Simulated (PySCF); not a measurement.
C2H8O2Si2. Atoms are numbered in the order given.

```xyz
14

C      1.6589     0.1981    -1.8699
C      1.1888     1.0023    -0.9025
Si     0.6421     0.3378     0.7700
O      1.3057    -1.1866     1.0069
Si    -1.6780     0.0346     0.5564
O     -1.9123    -0.6052    -0.9772
H      1.7933    -0.8763    -1.6970
H      1.9418     0.5702    -2.8612
H      1.0713     2.0723    -1.1249
H      1.0581     1.3010     1.8379
H      2.2697    -1.2333     1.0346
H     -2.3642     1.3563     0.7201
H     -2.2647    -0.9158     1.5394
H     -1.2359    -0.3570    -1.6214
```

Coordinates come from a B3LYP-D3(BJ)/def2-SVP optimisation. The structure was generated by enumeration; whether it is a known compound was not checked. The values are those of a single conformer.

Calculation: PySCF with PBE/def2-TZVP.

ESP charges are fitted to the potential on shells at 1.4 to 2.0 van der Waals radii. Atomic charges (e):

```
atom    IAO  ESP fit  Mulliken  meta-Löwdin  Löwdin
----  -----  -------  --------  -----------  ------
C1    -0.30    -0.34     -0.27        -0.24   -0.23
C2    -0.44    -0.20     -0.25        -0.36   -0.31
Si3    0.80     0.29      0.34         0.69    0.07
O4    -0.77    -0.60     -0.49        -0.73   -0.12
Si5    0.68     0.39      0.28         0.58    0.07
O6    -0.77    -0.55     -0.48        -0.72   -0.13
H7     0.15     0.16      0.14         0.12    0.13
H8     0.15     0.16      0.13         0.12    0.12
H9     0.16     0.14      0.12         0.13    0.14
H10   -0.14    -0.08     -0.05        -0.11   -0.03
H11    0.36     0.43      0.31         0.34    0.17
H12   -0.14    -0.11     -0.05        -0.10   -0.04
H13   -0.11    -0.04     -0.03        -0.08   -0.03
H14    0.36     0.37      0.31         0.34    0.17
```

Computed Mayer and Wiberg (Löwdin basis) orders of the bonds:
| bond | Mayer | Wiberg |
|---|---|---|
| C1–C2 | 1.90 | 2.20 |
| C2–Si3 | 0.96 | 1.11 |
| Si3–O4 | 1.20 | 1.65 |
| Si3–Si5 | 0.91 | 1.02 |
| Si5–O6 | 1.19 | 1.69 |
| C1–H7 | 0.94 | 0.89 |
| C1–H8 | 0.94 | 0.89 |
| C2–H9 | 0.92 | 0.84 |
| Si3–H10 | 0.89 | 0.89 |
| O4–H11 | 0.88 | 1.02 |
| Si5–H12 | 0.90 | 0.93 |
| Si5–H13 | 0.92 | 0.94 |
| O6–H14 | 0.87 | 1.01 |
